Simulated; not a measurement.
The astatine ion At8+, 77 electrons, occupied as [Xe] 4f14 5d(3/2: 3, 5/2: 6). Calculated with a radial shooting solver on a logarithmic mesh with Libxc functionals: Dirac Kohn-Sham, PBE, spin-unpolarised, spherical densities, finite nucleus; Fermi nuclear charge, rms radius 5.5391 fm.

X-ray form factor f0, the Fourier transform of the density (f0(0) = 77):

sin(theta)/lambda (1/angstrom)  f0 (electrons)
0.05                                    76.546
0.1                                     75.223
0.15                                    73.137
0.2                                     70.449
0.25                                    67.343
0.3                                     64.007
0.4                                     57.270
0.5                                     51.134
0.6                                     45.925
0.8                                     37.927
1                                       31.882
1.25                                    25.843
1.5                                     21.266
2                                       15.931

Run time: the calculation behind this took 0.21 s of wall time on one thread (processor not recorded).
